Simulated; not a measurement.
Results of a calculation; reference values are marked as such.
The californium ion Cf2+, configuration [Rn] 5f10 (the NIST ground configuration).

Level of theory: scalar-relativistic Kohn-Sham, r2SCAN, spin-polarised, spherical densities, finite nucleus; open shells are filled with parallel spins first (spin-orbit coupling, left out, can overturn this in heavy ions); meta-GGA in the generalised Kohn-Sham scheme; Fermi nuclear charge, rms radius 5.84 fm (estimated from 0.836 A^(1/3) + 0.57 fm) (a radial shooting solver on a logarithmic mesh with Libxc functionals).

Energy parts (eV):
part                       energy
total                  -895697.55
kinetic                1082804.16
electron-nucleus      -2293217.77
Hartree                 329135.39
exchange-correlation    -14419.33

Orbitals (lengths in bohr, moments of r in powers of bohr; r(90%) holds 90 % of the orbital's charge):
[
 {"orbital": "1s down", "occ.": "1", "eigenvalue (eV)": "-135646.3", "r(90%)": "0.0231", "<1/r>": "138.0"},
 {"orbital": "1s up", "occ.": "1", "eigenvalue (eV)": "-135646.3", "r(90%)": "0.0231", "<1/r>": "138.0"},
 {"orbital": "2s down", "occ.": "1", "eigenvalue (eV)": "-26047.13", "r(90%)": "0.0815", "<1/r>": "32.60"},
 {"orbital": "2s up", "occ.": "1", "eigenvalue (eV)": "-26047.13", "r(90%)": "0.0815", "<1/r>": "32.60"},
 {"orbital": "2p up", "occ.": "3", "eigenvalue (eV)": "-21129.87", "r(90%)": "0.0809", "<1/r>": "26.21"},
 {"orbital": "2p down", "occ.": "3", "eigenvalue (eV)": "-21129.86", "r(90%)": "0.0809", "<1/r>": "26.21"},
 {"orbital": "3s up", "occ.": "1", "eigenvalue (eV)": "-6734.234", "r(90%)": "0.197", "<1/r>": "11.95"},
 {"orbital": "3s down", "occ.": "1", "eigenvalue (eV)": "-6733.492", "r(90%)": "0.197", "<1/r>": "11.95"},
 {"orbital": "3p up", "occ.": "3", "eigenvalue (eV)": "-5385.103", "r(90%)": "0.210", "<1/r>": "10.17"},
 {"orbital": "3p down", "occ.": "3", "eigenvalue (eV)": "-5384.315", "r(90%)": "0.210", "<1/r>": "10.17"},
 {"orbital": "3d up", "occ.": "5", "eigenvalue (eV)": "-4322.495", "r(90%)": "0.198", "<1/r>": "9.353"},
 {"orbital": "3d down", "occ.": "5", "eigenvalue (eV)": "-4321.894", "r(90%)": "0.198", "<1/r>": "9.353"},
 {"orbital": "4s up", "occ.": "1", "eigenvalue (eV)": "-1796.200", "r(90%)": "0.412", "<1/r>": "5.229"},
 {"orbital": "4s down", "occ.": "1", "eigenvalue (eV)": "-1795.865", "r(90%)": "0.413", "<1/r>": "5.228"},
 {"orbital": "4p up", "occ.": "3", "eigenvalue (eV)": "-1355.293", "r(90%)": "0.452", "<1/r>": "4.527"},
 {"orbital": "4p down", "occ.": "3", "eigenvalue (eV)": "-1355.093", "r(90%)": "0.452", "<1/r>": "4.526"},
 {"orbital": "4d up", "occ.": "5", "eigenvalue (eV)": "-948.5866", "r(90%)": "0.479", "<1/r>": "4.083"},
 {"orbital": "4d down", "occ.": "5", "eigenvalue (eV)": "-948.3269", "r(90%)": "0.479", "<1/r>": "4.082"},
 {"orbital": "4f up", "occ.": "7", "eigenvalue (eV)": "-532.8544", "r(90%)": "0.485", "<1/r>": "3.740"},
 {"orbital": "4f down", "occ.": "7", "eigenvalue (eV)": "-532.2572", "r(90%)": "0.485", "<1/r>": "3.740"},
 {"orbital": "5s up", "occ.": "1", "eigenvalue (eV)": "-421.3377", "r(90%)": "0.834", "<1/r>": "2.390"},
 {"orbital": "5s down", "occ.": "1", "eigenvalue (eV)": "-419.3266", "r(90%)": "0.832", "<1/r>": "2.398"},
 {"orbital": "5p up", "occ.": "3", "eigenvalue (eV)": "-282.1659", "r(90%)": "0.950", "<1/r>": "2.043"},
 {"orbital": "5p down", "occ.": "3", "eigenvalue (eV)": "-279.3654", "r(90%)": "0.947", "<1/r>": "2.051"},
 {"orbital": "5d up", "occ.": "5", "eigenvalue (eV)": "-144.4913", "r(90%)": "1.12", "<1/r>": "1.716"},
 {"orbital": "5d down", "occ.": "5", "eigenvalue (eV)": "-141.1422", "r(90%)": "1.12", "<1/r>": "1.721"},
 {"orbital": "6s up", "occ.": "1", "eigenvalue (eV)": "-72.7718", "r(90%)": "1.86", "<1/r>": "1.018"},
 {"orbital": "6s down", "occ.": "1", "eigenvalue (eV)": "-70.1926", "r(90%)": "1.88", "<1/r>": "1.005"},
 {"orbital": "6p up", "occ.": "3", "eigenvalue (eV)": "-39.8958", "r(90%)": "2.36", "<1/r>": "0.7916"},
 {"orbital": "6p down", "occ.": "3", "eigenvalue (eV)": "-38.2597", "r(90%)": "2.40", "<1/r>": "0.7769"},
 {"orbital": "5f up", "occ.": "7", "eigenvalue (eV)": "-19.4727", "r(90%)": "1.87", "<1/r>": "1.153"},
 {"orbital": "5f down", "occ.": "3", "eigenvalue (eV)": "-16.4188", "r(90%)": "1.96", "<1/r>": "1.129"}
]

The highest occupied level is 5f down at -16.419 eV. The spin density at the nucleus is -7.5 e/bohr^3 (1s 0.1, 2s -1.4, 3s -26.8, 4s 34.6, 5s -101.8, 6s 87.9).

Timing: the run behind this took 0.36 s on one thread (processor not recorded).
